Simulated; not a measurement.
One elementary step

Start structure (CH$_{9}$NSn, closed shell), relaxed at PBE0-D4/def2-TZVP:

Sn1  (-1.263, 1.104, 0.682)
N2  (-0.093, -0.506, 0.284)
C3  (0.138, -0.862, -1.104)
H4  (-2.794, 0.986, -0.086)
H5  (-0.420, 2.452, 0.066)
H6  (-1.440, 1.162, 2.376)
H7  (2.402, -0.123, 0.715)
H8  (3.148, -0.042, 0.707)
H9  (-0.356, -1.317, 0.828)
H10  (0.903, -1.642, -1.173)
H11  (-0.750, -1.218, -1.647)
H12  (0.526, 0.005, -1.647)
(Å)

The step: CH₇NSn ([CH3][NH][SnH3]) + H₂ → CH₅N ([CH3][NH2]) + SnH₄; bonds formed: Sn1–H8, N2–H7; bonds broken: Sn1–N2, H7–H8. Computed with an electronic-structure code (basis: def2-TZVPP and def2-QZVPP); correlated methods freeze the cores. Filled d shells of the heavier atoms are correlated. Core potentials replace the inner electrons of the atoms past krypton. The def2 sets are not built for correlating such inner shells, so the correlated values are less sure here. Extrapolation: Hartree–Fock as exp(−7.88 √X), correlation as X^−2.97. Energies below are by CCSD(T) at an estimated basis limit (MP2 extrapolated from triple and quadruple zeta, plus CCSD(T) − MP2 in triple zeta).

Task: What are the electronic barrier and the energy of the step, from the start structure to the end structure? (To be estimated.)

Result: The calculation gives: Barrier 33.81 kcal/mol; step energy -10.01 kcal/mol (downhill); reverse barrier, their difference, 43.82 kcal/mol. Barrier and step energy count from the start structure, the reverse barrier from the end structure.

The saddle point: One imaginary mode of 1437i cm⁻¹.
```tsv
pair	start (Å)	saddle (Å)	end (Å)
Sn1–H8	4.56	2.25	1.70
N2–H7	2.56	1.25	1.01
Sn1–N2	2.03	2.18	3.01
H7–H8	0.75	1.09	3.18
```

Zero-point energy (harmonic, PBE0-D4): ZPE is 54.04 kcal/mol at the start and 54.55 kcal/mol at the saddle, so the barrier goes from 33.81 to 34.32 kcal/mol.

The T1 diagnostic stays at or below 0.014.

Labels in which every atom is bracketed show which atoms are joined, not bond orders.

For scale, one of the runs: CCSD(T)/def2-TZVPP, 238 basis functions, launched by `dft run in.yaml --threads 4 --pin off --events-out ev --progress --plain --max-ram 9574MiB`. Hardware: 4 CPU threads of an Arm Neoverse V1, shared host. Wall time 2.5 min; peak host memory 5 GiB.
